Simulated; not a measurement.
The numbers below are computed, except where a source is named.
Polarisability of the silver ion Ag+, [Kr] 4d10, at imaginary frequency. Code: a radial shooting solver on a logarithmic mesh with Libxc functionals. Model: scalar-relativistic Kohn-Sham, exchange-only LDA, spin-polarised, spherical densities, finite nucleus; Fermi nuclear charge, rms radius 4.5454 fm. Response by self-consistent Sternheimer equations with the Hartree and adiabatic exchange-only LDA kernel, the relativistic mass of each level held fixed and spin-orbit coupling left out.

| w (hartree) | alpha1(iw) (bohr^3) | alpha2(iw) (bohr^5) |
|---|---|---|
| 0.00266 | 11.39 | 82.51 |
| 0.0143 | 11.39 | 82.09 |
| 0.0360 | 11.33 | 79.86 |
| 0.0697 | 11.17 | 73.77 |
| 0.118 | 10.80 | 63.25 |
| 0.186 | 10.09 | 51.04 |
| 0.280 | 9.000 | 40.32 |
| 0.413 | 7.613 | 31.71 |
| 0.605 | 6.096 | 24.41 |
| 0.892 | 4.575 | 17.83 |
| 1.35 | 3.136 | 11.93 |
| 2.12 | 1.873 | 7.008 |
| 3.59 | 0.9043 | 3.367 |
| 6.94 | 0.3186 | 1.152 |
| 17.5 | 0.07095 | 0.2098 |

Static values: alpha1 = 11.39 bohr^3 (1.689 angstrom^3; uncoupled 18.20), alpha2 = 82.53 bohr^5, alpha3 = 548.0 bohr^7. C6 = 68.87, C8 = 1649, triple-dipole C9 = 523.0 atomic units. One-pole (London) frequency 4 C6 / (3 alpha1^2) = 0.707 hartree, against 0.533 for minus the highest occupied eigenvalue.

Timing: the run behind this needed 1.1 s of wall time on one thread (processor not recorded).
